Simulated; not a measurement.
C₂H₉CuN₂Si₂⁺, that is Cu(NCMe)(N(SiH3)2) with one electron fewer. The state is a doublet with charge 1. Geometry r2SCAN-D4/def2-SVP, that of the neutral singlet.

Cartesian coordinates in Å:
```
Cu 0.000 -0.039 -0.009
N 0.136 -1.775 -0.469
C 0.225 -2.897 -0.768
C 0.336 -4.290 -1.138
H -0.094 -4.455 -2.138
H -0.202 -4.919 -0.413
H 1.394 -4.595 -1.153
N -0.137 1.723 0.456
Si -1.537 2.195 1.344
Si 1.149 2.763 -0.030
H -1.224 2.764 2.701
H -2.428 1.007 1.571
H -2.371 3.233 0.644
H 0.705 3.890 -0.922
H 2.178 1.985 -0.799
H 1.869 3.408 1.122
```

Task: Estimate the α-spin orbital energies around the gap (eV) with PBE-D4/def2-TZVP, r2SCAN-D4/def2-TZVP, PBE0-D4/def2-TZVP.

Result: 
```json
{"orbital": "HOMO−5", "PBE-D4/def2-TZVP": "-11.81", "r2SCAN-D4/def2-TZVP": "-12.14", "PBE0-D4/def2-TZVP": "-13.47"}
{"orbital": "HOMO−4", "PBE-D4/def2-TZVP": "-11.57", "r2SCAN-D4/def2-TZVP": "-11.84", "PBE0-D4/def2-TZVP": "-13.35"}
{"orbital": "HOMO−3", "PBE-D4/def2-TZVP": "-11.57", "r2SCAN-D4/def2-TZVP": "-11.83", "PBE0-D4/def2-TZVP": "-13.22"}
{"orbital": "HOMO−2", "PBE-D4/def2-TZVP": "-11.36", "r2SCAN-D4/def2-TZVP": "-11.58", "PBE0-D4/def2-TZVP": "-13.14"}
{"orbital": "HOMO−1", "PBE-D4/def2-TZVP": "-10.80", "r2SCAN-D4/def2-TZVP": "-11.19", "PBE0-D4/def2-TZVP": "-12.39"}
{"orbital": "HOMO", "PBE-D4/def2-TZVP": "-10.66", "r2SCAN-D4/def2-TZVP": "-10.85", "PBE0-D4/def2-TZVP": "-12.08"}
{"orbital": "LUMO", "PBE-D4/def2-TZVP": "-5.86", "r2SCAN-D4/def2-TZVP": "-5.65", "PBE0-D4/def2-TZVP": "-4.77"}
{"orbital": "LUMO+1", "PBE-D4/def2-TZVP": "-5.85", "r2SCAN-D4/def2-TZVP": "-5.65", "PBE0-D4/def2-TZVP": "-4.74"}
{"orbital": "LUMO+2", "PBE-D4/def2-TZVP": "-5.20", "r2SCAN-D4/def2-TZVP": "-4.90", "PBE0-D4/def2-TZVP": "-4.29"}
{"orbital": "LUMO+3", "PBE-D4/def2-TZVP": "-3.84", "r2SCAN-D4/def2-TZVP": "-3.28", "PBE0-D4/def2-TZVP": "-3.05"}
{"orbital": "LUMO+4", "PBE-D4/def2-TZVP": "-3.54", "r2SCAN-D4/def2-TZVP": "-3.09", "PBE0-D4/def2-TZVP": "-2.69"}
{"orbital": "LUMO+5", "PBE-D4/def2-TZVP": "-3.35", "r2SCAN-D4/def2-TZVP": "-2.93", "PBE0-D4/def2-TZVP": "-2.41"}
{"orbital": "β HOMO", "PBE-D4/def2-TZVP": "-10.53", "r2SCAN-D4/def2-TZVP": "-10.71", "PBE0-D4/def2-TZVP": "-11.91"}
{"orbital": "β LUMO", "PBE-D4/def2-TZVP": "-9.90", "r2SCAN-D4/def2-TZVP": "-9.73", "PBE0-D4/def2-TZVP": "-9.00"}
```

Wall times with 16 atoms in the input: PBE-D4/def2-TZVP single point, 9 s; r2SCAN-D4/def2-TZVP single point, 20 s; PBE0-D4/def2-TZVP single point, 31 s. They ran on 4 threads of Arm Neoverse V2. Launch command: `dft run in.yaml --threads 4 --pin off --events-out ev --progress --plain --max-ram 4787MiB`. This isn't a like-for-like benchmark. The hosts were shared with other jobs. The program was a development build.
